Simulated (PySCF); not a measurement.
CH4N, charge -1, singlet, geometry from GFN2-xTB (a state made from the parent by changing its charge) (in this run its highest filled SCF level lies above zero, so its values depend strongly on the basis, on diffuse functions most of all); WB97X/def2-SV(P) run with PySCF.

PySCF was given this input:
```python
from pyscf import gto, scf, dft

mol = gto.M(
    atom='''
C 
N  1 1.371970
H  1 1.181309 2 118.606569
H  1 1.106447 3 104.022137 2 121.948987
H  1 1.181309 4 104.022137 3 -104.471604
H  2 1.039697 1 108.039965 4 180.000000
''',
    basis='def2-sv(p)',
    charge=-1,
    verbose=4,
)

mf = dft.RKS(mol)
mf.xc = 'wb97x'
mf.kernel()
mf.analyze()
```

It wrote (shortened):

```
PySCF version 2.14.0

[INPUT] verbose = 4
[INPUT] num. atoms = 6
[INPUT] num. electrons = 18
[INPUT] charge = -1
[INPUT] spin (= nelec alpha-beta = 2S) = 0
[INPUT] symmetry False subgroup None
[INPUT] Mole.unit = angstrom
[INPUT] Symbol           X                Y                Z      unit          X                Y                Z       unit  Magmom
[INPUT]  1 C      0.000000000000   0.000000000000   0.000000000000 AA    0.000000000000   0.000000000000   0.000000000000 Bohr   0.0
[INPUT]  2 N      1.371970000000   0.000000000000   0.000000000000 AA    2.592647551120   0.000000000000   0.000000000000 Bohr   0.0
[INPUT]  3 H     -0.565601908447   0.000000000000   1.037104350894 AA   -1.068832702495   0.000000000000   1.959843185784 Bohr   0.0
[INPUT]  4 H     -0.370344352498  -0.910866494452  -0.507338401529 AA   -0.699849398000  -1.721288210557  -0.958730631365 Bohr   0.0
[INPUT]  5 H     -0.565601904816   0.881753911905  -0.545981206260 AA   -1.068832695635   1.666273402764  -1.031754948992 Bohr   0.0
[INPUT]  6 H      1.693943679787   0.863655491493   0.481042610739 AA    3.201089625236   1.632072344899   0.909038788543 Bohr   0.0

nuclear repulsion = 36.309752853907
number of shells = 20
number of NR pGTOs = 64
number of NR cGTOs = 36
basis = def2-sv(p)
ecp = {}

******** <class 'pyscf.dft.rks.RKS'> ********
method = RKS
initial guess = minao
damping factor = 0
level_shift factor = 0
DIIS = <class 'pyscf.scf.diis.CDIIS'>
diis_start_cycle = 1
diis_space = 8
diis_damp = 0
SCF conv_tol = 1e-09
SCF conv_tol_grad = None
SCF max_cycles = 50
direct_scf = True
direct_scf_tol = 1e-13
XC library pyscf.dft.libxc version 7.1.2
    S. Lehtola, C. Steigemann, M. J. T. Oliveira, and M. A. L. Marques,  SoftwareX 7, 1–5 (2018)
XC functionals = wb97x
    J.-D. Chai and M. Head-Gordon,  J. Chem. Phys. 128, 084106 (2008)
radial grids:
    Treutler-Ahlrichs [JCP 102, 346 (1995); DOI:10.1063/1.469408] (M4) radial grids

becke partition: Becke, JCP 88, 2547 (1988); DOI:10.1063/1.454033
pruning grids: <function nwchem_prune>
grids dens level: 3
symmetrized grids: False
atomic radii adjust function: <function treutler_atomic_radii_adjust>
small_rho_cutoff = 0
Set gradient conv threshold to 3.16228e-05
Initial guess from minao.
tot grids = 67256
init E= -94.9842650662595
  HOMO = -0.221267610748817  LUMO = 0.099811501044988  gap/eV = 8.73701
cycle= 1 E= -94.947441096545  delta_E= 0.0368  |g|= 0.649  |ddm|= 2.19
  HOMO = 0.182049064016842  LUMO = 0.364523031983373  gap/eV = 4.96537
cycle= 2 E= -94.9555583316551  delta_E= -0.00812  |g|= 0.659  |ddm|= 1.91
  HOMO = 0.0282889295792637  LUMO = 0.361502078161875  gap/eV = 9.06719
cycle= 3 E= -95.0533995575054  delta_E= -0.0978  |g|= 0.0296  |ddm|= 0.934
  HOMO = 0.0213131976590994  LUMO = 0.3563784386629  gap/eV = 9.11759
cycle= 4 E= -95.0536712067163  delta_E= -0.000272  |g|= 0.0139  |ddm|= 0.0773
  HOMO = 0.0203138037372788  LUMO = 0.357134692473082  gap/eV = 9.16536
cycle= 5 E= -95.0537335014089  delta_E= -6.23e-05  |g|= 0.00478  |ddm|= 0.0305
  HOMO = 0.0190736148919108  LUMO = 0.356482221336304  gap/eV = 9.18136
cycle= 6 E= -95.0537427961169  delta_E= -9.29e-06  |g|= 0.000907  |ddm|= 0.015
  HOMO = 0.0189619970586468  LUMO = 0.356387415285762  gap/eV = 9.18181
cycle= 7 E= -95.0537438211232  delta_E= -1.03e-06  |g|= 0.000258  |ddm|= 0.00721
  HOMO = 0.0189321807777669  LUMO = 0.356376185288166  gap/eV = 9.18232
cycle= 8 E= -95.0537439237277  delta_E= -1.03e-07  |g|= 5.14e-05  |ddm|= 0.00262
  HOMO = 0.0189346321125208  LUMO = 0.356383105712989  gap/eV = 9.18244
cycle= 9 E= -95.0537439267526  delta_E= -3.02e-09  |g|= 8.56e-06  |ddm|= 0.00044
  HOMO = 0.0189347071280421  LUMO = 0.35638326116454  gap/eV = 9.18244
cycle= 10 E= -95.0537439268248  delta_E= -7.22e-11  |g|= 1.86e-06  |ddm|= 5.65e-05
  HOMO = 0.0189351298000315  LUMO = 0.356383267779424  gap/eV = 9.18243
Extra cycle  E= -95.0537439268277  delta_E= -2.9e-12  |g|= 7.69e-07  |ddm|= 8.81e-06
converged SCF energy = -95.0537439268277
**** SCF Summaries ****
Total Energy =                         -95.053743926827707
Nuclear Repulsion Energy =              36.309752853906993
One-electron Energy =                 -204.475017625609894
Two-electron Energy =                   73.111520844875187
Two-electron Coulomb Energy =           87.108802943413679
DFT Exchange-Correlation Energy =      -13.997282098538495
HOMO-LUMO gap [eV] =                     9.182431544287461
**** MO energy ****
MO #1   energy= -14.0215723292434  occ= 2
MO #2   energy= -10.0419365507189  occ= 2
MO #3   energy= -0.669102452639331 occ= 2
MO #4   energy= -0.469477441481614 occ= 2
MO #5   energy= -0.291442642037261 occ= 2
MO #6   energy= -0.249287915186692 occ= 2
MO #7   energy= -0.216750815148363 occ= 2
MO #8   energy= -0.0499301071592919 occ= 2
MO #9   energy= 0.0189351298000315 occ= 2
MO #10  energy= 0.356383267779424  occ= 0
MO #11  energy= 0.41533911272681   occ= 0
MO #12  energy= 0.439204160300888  occ= 0
MO #13  energy= 0.447002698514277  occ= 0
MO #14  energy= 0.589993819768021  occ= 0
MO #15  energy= 0.813628990680681  occ= 0
MO #16  energy= 0.825077049887575  occ= 0
MO #17  energy= 0.892722581048099  occ= 0
 ** Mulliken pop on meta-lowdin orthogonal AOs  **
 ** Mulliken pop  **
pop of  0 C 1s            1.99990
pop of  0 C 2s            0.99121
pop of  0 C 3s            0.00404
pop of  0 C 2px           0.99353
pop of  0 C 2py           1.04102
pop of  0 C 2pz           1.03243
pop of  0 C 3px           0.00490
pop of  0 C 3py           0.00550
pop of  0 C 3pz           0.00582
pop of  0 C 3dxy          0.00250
pop of  0 C 3dyz          0.00082
pop of  0 C 3dz^2         0.00069
pop of  0 C 3dxz          0.00330
pop of  0 C 3dx2-y2       0.00125
pop of  1 N 1s            1.99992
pop of  1 N 2s            1.47532
pop of  1 N 3s            0.01826
pop of  1 N 2px           1.19985
pop of  1 N 2py           1.41695
pop of  1 N 2pz           1.66095
pop of  1 N 3px           0.00859
pop of  1 N 3py           0.01292
pop of  1 N 3pz           0.02264
pop of  1 N 3dxy          0.00099
pop of  1 N 3dyz          0.00167
pop of  1 N 3dz^2         0.00109
pop of  1 N 3dxz          0.00084
pop of  1 N 3dx2-y2       0.00209
pop of  2 H 1s            1.07995
pop of  2 H 2s            0.00949
pop of  3 H 1s            0.97426
pop of  3 H 2s            0.00447
pop of  4 H 1s            1.07991
pop of  4 H 2s            0.00949
pop of  5 H 1s            0.92855
pop of  5 H 2s            0.00489
 ** Mulliken atomic charges  **
charge of    0C =     -0.08689
charge of    1N =     -0.82209
charge of    2H =     -0.08944
charge of    3H =      0.02126
charge of    4H =     -0.08940
charge of    5H =      0.06656

WARN: System has nonzero charge -1; the dipole moment is origin-dependent.
Location of origin: [0. 0. 0.]

Dipole moment(X, Y, Z, Debye): -4.35954,  0.40136,  0.22343
```
